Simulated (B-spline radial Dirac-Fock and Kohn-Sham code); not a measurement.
# Core and valence levels of Fr¹⁹⁺

System: francium as Fr¹⁹⁺ in the configuration [Xe] 4f14; nuclear rms radius 5.6951 fm (A = 223).

Model: ΔSCF Dirac-Fock with Breit, self-energy and vacuum polarisation, finite nucleus, configuration average. Program: a radial finite-basis atomic code. Electron correlation is not included. Energies are counted from the vacuum level.

All terms are in eV, carry their sign (relaxation lowers the binding energy) and add up to the binding energy; ⟨r⟩ is the mean radius of the orbital in the initial state.

```
  subshell  −ε (Koopmans)  relaxation    Gaunt  retardation  self-energy  vacuum polarisation  binding energy  ⟨r⟩ (bohr)
    K (1s)       102258.0      -89.16  -437.59        41.85      -273.16                63.04        101563.0       0.015
   L1 (2s)        19208.1      -49.56   -51.67         3.91       -43.03                 9.48         19077.3       0.061
L2 (2p1/2)        18473.8      -54.90   -87.50         8.70        -2.65                 0.88         18338.3       0.050
L3 (2p3/2)        15560.3      -49.91   -57.01        13.11        -3.79                -0.30         15462.4       0.060
   M1 (3s)         5124.1      -24.24   -10.05         0.75       -10.08                 2.19          5082.6       0.160
M2 (3p1/2)         4793.0      -25.62   -17.15         1.45        -0.86                 0.22          4751.0       0.151
M3 (3p3/2)         4123.4      -22.95   -10.78         2.62        -0.98                -0.09          4091.2       0.168
M4 (3d3/2)         3593.5      -26.27    -7.73         0.75         0.68                -0.10          3560.9       0.145
M5 (3d5/2)         3455.1      -25.37    -5.41         0.82         0.32                -0.10          3425.4       0.150
   N1 (4s)         1585.1       -6.97    -2.35         0.19        -2.62                 0.57          1573.9       0.349
N2 (4p1/2)         1437.1       -7.05    -4.02         0.34        -0.17                 0.05          1426.3       0.349
N3 (4p3/2)         1264.5       -5.79    -2.34         0.63        -0.20                -0.03          1256.8       0.382
N4 (4d3/2)         1024.7       -6.01    -1.33         0.12         0.20                -0.03          1017.7       0.382
N5 (4d5/2)          992.2       -5.64    -0.79         0.14         0.11                -0.03           986.0       0.392
N6 (4f5/2)          679.6       -6.15    -0.02        -0.05         0.16                -0.02           673.5       0.385
N7 (4f7/2)          671.6       -5.94     0.22        -0.05         0.13                -0.02           665.9       0.391
   O1 (5s)          620.3       -0.76    -0.63         0.05        -0.68                 0.15           618.4       0.717
O2 (5p1/2)          557.1       -0.77    -0.99         0.08        -0.03                 0.01           555.4       0.741
O3 (5p3/2)          512.9       -0.60    -0.58         0.17        -0.04                -0.01           511.8       0.799
```

For the deepest level, K (1s), the Breit terms make up -0.390 % of the binding energy, QED -0.207 % and orbital relaxation -0.088 %.

Spin-orbit splittings: 2p 2875.9 eV, 3p 659.8 eV, 3d 135.5 eV, 4p 169.5 eV, 4d 31.72 eV, 4f 7.58 eV, 5p 43.53 eV.

Going to the tabulated ground configuration of the next ion removes an electron from O3 (5p3/2), computed at 511.8 eV. NIST lists 530 ± 30 eV as the ionisation energy of this species (theoretical), +18.17 eV from the computed value, within the stated uncertainty.
